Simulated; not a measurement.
A set of 12 reactions (redistribution), with CCSD(T)/CBS values in kJ/mol:

```
                                                                                        reaction     ΔE
                           `C[Si]1(N)C[SiH2]1` + `B[SiH2]Cl` → `C[Si]1(Cl)C[SiH2]1` + `B[SiH2]N`   12.3
                                         `F[CH2][AlH][Br]` + `BCOC` → `C[O][AlH][CH2]F` + `BCBr`  -15.6
                           `C[SiH](F)N[SiH2]O` + `OCN[SiH3]` → `C[SiH](F)N[SiH3]` + `OCN[SiH2]O`   -0.5
                                 `C[AsH]N[SiH3]` + `C#CC[SiH3]` → `C[AsH]C[SiH3]` + `C#CN[SiH3]`   37.1
                             `CO[SiH2]OC` + `[SiH3][O][GeH3]` → `CO[SiH2]O[SiH3]` + `C[O][GeH3]`   -3.2
                     `B[SiH2]OC` + `O[SiH2]S[SiH2][SiH3]` → `CO[SiH2]S[SiH2]O` + `B[SiH2][SiH3]`  -34.0
                   `C[SiH](F)N[SiH2]O` + `CC(O)(F)[SeH]` → `C[SiH](O)N[SiH2]O` + `CC(F)(F)[SeH]`   60.2
                                                 `CBOCO` + `O[SiH](F)F` → `OBOCO` + `C[SiH](F)F`  -12.7
                         `CC([SiH3])[TeH]` + `CC(F)[SiH2]F` → `F[SiH2]C(F)[SiH3]` + `CC(C)[TeH]`   18.5
                             `[AlH2][O][SiH2]Br` + `FC[SiH3]` → `FC[SiH2]Br` + `[AlH2][O][SiH3]`   11.5
                                        `[CH3][Al]([SH])[SH]` + `CBO` → `[SH][AlH][SH]` + `CBOC`   98.7
`[NH2][Mo]([NH2])(=[O])=[S]` + `O[Si](F)(Cl)Cl` → `[NH2][Mo](=[O])([OH])=[S]` + `N[Si](F)(Cl)Cl`   11.4
```

Calculated with an electronic-structure code (gas phase, PBE0-D4/def2-TZVP geometries, no zero-point term in ΔE). CCSD(T)/CBS is the MP2 limit (def2-TZVPP, def2-QZVPP) plus CCSD(T) − MP2 in def2-TZVPP, frozen cores. This one scheme is used for every species. DFT in def2-TZVPP. Elements past krypton have def2 core potentials. For As, Br, Ge, Mo, Se, Te outer-core shells are correlated without core-valence functions, which leaves a few kJ/mol of doubt a bond. Scalar relativity is left out up to krypton. One conformer a species, not always the lowest. Close contacts that the SMILES don't draw, and that count in the energies: H···Si 1.65 Å in `C[Si]1(N)C[SiH2]1`; H···Si 1.62 Å in `C[Si]1(Cl)C[SiH2]1`; Br···B 2.32 Å in `BCBr`.

(1) Give the mean, mean absolute and largest difference (level minus CCSD(T)/CBS, kJ/mol) for: PBE-D4, PBE0-D4, ωB97X-V, ωB97M-V, B2PLYP, PBE, r2SCAN, PBE0, HF/def2-TZVPP, MP2/def2-TZVPP, SCS-MP2/def2-TZVPP, HF/CBS(def2), MP2/CBS(def2), CCSD/CBS(def2). (Estimate.)

The largest T1 diagnostic in the set is 0.025, for `[NH2][Mo](=[O])([OH])=[S]` (customary mark 0.02).

CCSD(T)/CBS is a level of theory with its own doubt, and the functionals carry their triple-zeta basis error, so these figures describe this set and don't rank the functionals.

## Answers

(1) Computed: 
| level | mean | mean absolute | largest |
| --- | --- | --- | --- |
| PBE-D4 | -3.3 | 3.6 | -10.0 |
| PBE0-D4 | -1.5 | 3.1 | -9.1 |
| ωB97X-V | -1.2 | 3.3 | 10.3 |
| ωB97M-V | -1.1 | 2.2 | 5.2 |
| B2PLYP | -1.2 | 1.6 | -4.7 |
| PBE | -3.2 | 3.7 | -11.1 |
| r2SCAN | -2.0 | 2.8 | -7.2 |
| PBE0 | -1.5 | 3.3 | -10.1 |
| HF/def2-TZVPP | 2.7 | 6.8 | 31.8 |
| MP2/def2-TZVPP | -0.4 | 1.9 | -7.6 |
| SCS-MP2/def2-TZVPP | -0.5 | 1.3 | -3.8 |
| HF/CBS(def2) | 3.0 | 6.9 | 30.6 |
| MP2/CBS(def2) | 0.5 | 2.0 | 7.9 |
| CCSD/CBS(def2) | 0.8 | 1.1 | 5.4 |

Wall times of runs on species here (6 to 15 atoms): PBE-D4/def2-TZVPP single point (47 runs), 0.85 to 5.5 s each on 2 to 4 threads, plus one NVIDIA H100 GPU for 3 of the runs; wB97X-V/def2-TZVPP single point (47 runs), 2 to 15 s each on 2 to 4 threads, plus one NVIDIA H100 GPU for 3 of the runs; wB97M-V/def2-TZVPP single point (47 runs), 2.6 to 22 s each on 2 to 4 threads, plus one NVIDIA H100 GPU for 3 of the runs; CCSD(T)/def2-QZVPP single point (2 runs), 12 to 17 s each on one NVIDIA H100 GPU, with 2 threads; PBE0-D4/def2-TZVP relaxation (47 runs), 3.8 s to 2.4 min each on 2 to 4 threads, plus one NVIDIA H100 GPU for 4 of the runs; PBE0-D4/def2-TZVP vibrational analysis (32 runs), 22 s to 5.2 min each on 2 to 4 threads. They ran on various AMD EPYC, Arm Neoverse and Intel Xeon processors (where recorded). Some hosts and some GPUs were shared, so the times are rough. The program was a development build.
